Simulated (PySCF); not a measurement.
## NMR parameters of (FGe)4NH6 adamantane

(FGe)4NH6 adamantane, F4Ge4H6N6, point group C1.

Geometry:
```tsv
atom	x (Å)	y (Å)	z (Å)
Ge1	0.624	-1.127	-1.301
F2	1.179	-2.169	-2.558
N3	1.653	0.390	-1.220
Ge4	1.074	1.555	0.068
F5	2.060	2.967	0.092
N6	-0.677	1.998	-0.229
Ge7	-1.737	0.498	-0.286
F8	-3.360	0.932	-0.677
N9	-1.127	-0.666	-1.585
N10	-1.591	-0.332	1.333
Ge11	0.150	-0.849	1.671
F12	0.176	-1.686	3.178
N13	0.782	-1.937	0.336
N14	1.144	0.681	1.679
H15	2.649	0.181	-1.140
H16	-0.824	2.624	-1.021
H17	-1.325	-0.370	-2.541
H18	-2.280	-1.075	1.451
H19	0.407	-2.885	0.383
H20	0.885	1.282	2.463
```

GIAO calculations in PySCF 2.14.0 with density-fitted response routines on the PBE0-D3(BJ)/def2-SVP structure: isolated species, non-relativistic, equivalent atoms averaged; basis pcSseg-1 (pcSseg-2 on Ge).

Question: Give the isotropic shieldings (ppm) with PBE0.

Answer: 
| atoms | environment | PBE0 |
| --- | --- | --- |
| Ge1/Ge4/Ge7/Ge11 | germanium bonded to F, 3 N | 1287 |
| F2/F5/F8/F12 | fluorine bonded to Ge | 340.7 |
| N3/N6/N9/N10/N13/N14 | nitrogen bonded to 2 Ge, H | 196.1 |
| H15/H16/H17/H18/H19/H20 | hydrogen on a nitrogen bonded to 2 Ge | 29.80 |
| HOMO–LUMO gap (eV) | – | 6.61 |

Question: And the chemical shifts, against references computed in the same way?

Answer: 
| atoms | nucleus, reference | PBE0 |
| --- | --- | --- |
| F2/F5/F8/F12 | 19F, CFCl3 | -163.4 |
| N3/N6/N9/N10/N13/N14 | 15N, NH3 | 69.6 |
| H15/H16/H17/H18/H19/H20 | 1H, TMS | 1.47 |

Relativistic effects, spin–orbit coupling among them, are left out; they matter for Ge and for the light atoms bonded to it. Unscaled 19F shifts against computed CFCl3 carry errors that often reach 10 to 50 ppm. Experimental scales use liquid or dissolved standards, which lie at an offset from isolated NH3 (liquid NH3: subtract about 20 ppm).

The PBE0/pcSseg-1 Ge:pcSseg-2 NMR shielding run behind this (20 atoms in its input) took 2.1 min of wall time on 2 threads of AMD EPYC 9R45, with a peak memory of 4.3 GiB. The host was shared with other jobs.
